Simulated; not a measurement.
Reactions of C2H10GaN (`C[NH+](C)[GaH3-]`).

Isolated molecules relaxed with PBE0-D4/def2-TZVP; ΔE leaves out vibrations. CCSD(T)/CBS is the MP2 limit (def2-TZVPP, def2-QZVPP) plus CCSD(T) − MP2 in def2-TZVPP, frozen cores. This one scheme is used for every species, atoms too. No spin–orbit coupling; open shells (•) take unrestricted orbitals. Spin–orbit coupling would lower the free atoms: a little for C; clearly for Ga. For Ga outer-core shells are correlated without core-valence functions, so the limit isn't a true one: a few kJ/mol of doubt a bond, and 10 to 20 or more in all where bonds break to atoms. Scalar relativity is left out up to krypton. One conformer a species, not always the lowest.

Question: Order these by ΔE at CCSD(T)/CBS, lowest first. (Best estimate.)
A. `C[NH+](C)[GaH3-]` → `[CH3][GaH-]([CH3])[NH3+]`
B. `CNC` + `[GaH3]` → `C[NH+](C)[GaH3-]`
C. `C[NH+](C)[GaH3-]` → 2 C• + Ga• + 10 H• + N•
D. `C[NH+](C)[GaH3-]` → `C[NH2+][GaH3-]` + `[CH2]` (triplet)

Answer: B (-126.0 kJ/mol), A (-106.6 kJ/mol), D (+417.5 kJ/mol), C (+4602.7 kJ/mol).

Largest T1 diagnostic: 0.013, for Ga•.

Wall times of runs on species here (3 to 14 atoms): PBE0-D4/def2-TZVPP single point (6 runs), 0.5 to 6 s each; PBE0-D4/def2-TZVP vibrational analysis (6 runs), 1.9 s to 5.8 min each. They ran on 2 to 4 threads of AMD EPYC 7R13 or Arm Neoverse V1 (where recorded). Some hosts were shared, and the program was a development build.
